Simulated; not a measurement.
Reactions of CH4BrClOSi (`C[Si](O)(Cl)Br`).

Gas-phase electronic energies from the program, PBE0-D4/def2-TZVP geometries. CCSD(T)/CBS adds triple-zeta CCSD(T) − MP2 to the extrapolated MP2 energy (def2 sets, frozen cores). This one scheme is used for every species. Functionals use def2-TZVPP. def2 core potentials past Kr. For Br, Ga, Ge, In, Se outer-core shells are correlated without core-valence functions, which leaves a few kJ/mol of doubt a bond. Scalar relativity is left out up to krypton. Each species was taken in one conformer, which may not be the lowest.

| reaction | CCSD(T)/CBS(def2) (eV) |
| --- | --- |
| `C[Si](O)(Cl)Br` + `O[Si](F)([SiH3])S` → `O[Si](F)(Cl)Br` + `C[Si](O)([SiH3])S` | 0.18 |
| `C[Si](O)(Cl)Br` + `C[O][GeH]([Cl])[SeH]` → `CO[Si](C)(O)Br` + `[Cl][GeH]([Cl])[SeH]` | ? |
| `C[Si](O)(Cl)Br` + `[SiH3][O][In]([SH])[O][SiH3]` → `C[Si](O)(Br)O[SiH3]` + `[SiH3][O][In]([SH])[Cl]` | ? |
| `C[Si](O)(Cl)Br` + `OBC[SiH3]` → `O[Si]([SiH3])(Cl)Br` + `CCBO` | 0.82 |
| `C[Si](O)(Cl)Br` + `[NH2][Ga]([SH])[SH]` → `C[Si](N)(O)Cl` + `[SH][Ga]([SH])[Br]` | -0.59 |
| `C[Si](O)(Cl)Br` + `C=C(C)OC` → `CO[Si](O)(Cl)Br` + isobutene | -1.05 |

(1) Fill in the missing values. (Estimate.)

Largest T1 diagnostic: 0.015, for `[SiH3][O][In]([SH])[O][SiH3]`.

Results:

(1) The calculation gave: `C[Si](O)(Cl)Br` + `C[O][GeH]([Cl])[SeH]` → `CO[Si](C)(O)Br` + `[Cl][GeH]([Cl])[SeH]`: -0.40 eV; `C[Si](O)(Cl)Br` + `[SiH3][O][In]([SH])[O][SiH3]` → `C[Si](O)(Br)O[SiH3]` + `[SiH3][O][In]([SH])[Cl]`: -1.00 eV.

Wall-clock times of runs on species here (6 to 13 atoms): PBE0-D4/def2-TZVPP single point (19 runs), 1.8 to 14 s each on 2 to 4 threads, plus one NVIDIA H100 GPU for 4 of the runs; PBE0-D4/def2-TZVP vibrational analysis (10 runs), 82 s to 5.1 min each on 2 to 4 threads. They ran on various AMD EPYC, Arm Neoverse and Intel Xeon processors (where recorded). Some hosts and some GPUs were shared, so the times are rough. The program was a development build.
